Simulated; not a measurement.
`C[SiH](N)C=N`, 13 atoms. Total charge 0; spin multiplicity 1. All runs use 4 threads of an Arm Neoverse V2 on a shared host. Correlated methods freeze the cores.

Question: Give the basis size and wall time and peak host memory of each of these runs. RHF-CCSD(T)/def2-SVP energy; RKS PBE-QIDH (frozen core)/def2-TZVPP energy; RKS PBE0-D4/def2-TZVP frequencies; direct RPA on PBE orbitals/def2-TZVPP energy; RKS PBE0-D4/def2-TZVP relaxation (24 steps); RKS CAM-B3LYP-D4/def2-TZVPP energy; RKS PBE0-D4/def2-SVP energy; RKS PBE0-D4/def2-QZVPP energy; RKS ωB97M-V/def2-QZVPP energy; RHF-CCSD(T)/def2-TZVPP energy; RHF-MP2/def2-QZVPP energy; RKS revPBE-D4/def2-TZVPP energy. (Best estimate.)

Answer: the program gave: Other jobs shared the machine, so times are rough.

```json
{"level": "RKS PBE0-D4/def2-SVP", "job": "energy", "functions": "114", "wall time": "1 s", "peak host memory (GiB)": "0.61"}
{"level": "RKS revPBE-D4/def2-TZVPP", "job": "energy", "functions": "278", "wall time": "2 s", "peak host memory (GiB)": "0.37"}
{"level": "RKS CAM-B3LYP-D4/def2-TZVPP", "job": "energy", "functions": "278", "wall time": "3.4 s", "peak host memory (GiB)": "0.8"}
{"level": "direct RPA on PBE orbitals/def2-TZVPP", "job": "energy", "functions": "278", "wall time": "5.5 s", "peak host memory (GiB)": "0.72"}
{"level": "RHF-CCSD(T)/def2-SVP", "job": "energy", "functions": "114", "wall time": "6 s", "peak host memory (GiB)": "0.61"}
{"level": "RKS PBE-QIDH (frozen core)/def2-TZVPP", "job": "energy", "functions": "278", "wall time": "6 s", "peak host memory (GiB)": "0.77"}
{"level": "RKS PBE0-D4/def2-QZVPP", "job": "energy", "functions": "538", "wall time": "8.5 s", "peak host memory (GiB)": "2"}
{"level": "RKS ωB97M-V/def2-QZVPP", "job": "energy", "functions": "538", "wall time": "19 s", "peak host memory (GiB)": "2.5"}
{"level": "RHF-MP2/def2-QZVPP", "job": "energy", "functions": "538", "wall time": "32 s", "peak host memory (GiB)": "3.9"}
{"level": "RKS PBE0-D4/def2-TZVP", "job": "relaxation (24 steps)", "functions": "209", "wall time": "71 s", "peak host memory (GiB)": "0.55"}
{"level": "RKS PBE0-D4/def2-TZVP", "job": "frequencies", "functions": "209", "wall time": "2.8 min", "peak host memory (GiB)": "0.61"}
{"level": "RHF-CCSD(T)/def2-TZVPP", "job": "energy", "functions": "278", "wall time": "3.3 min", "peak host memory (GiB)": "7.9"}
```
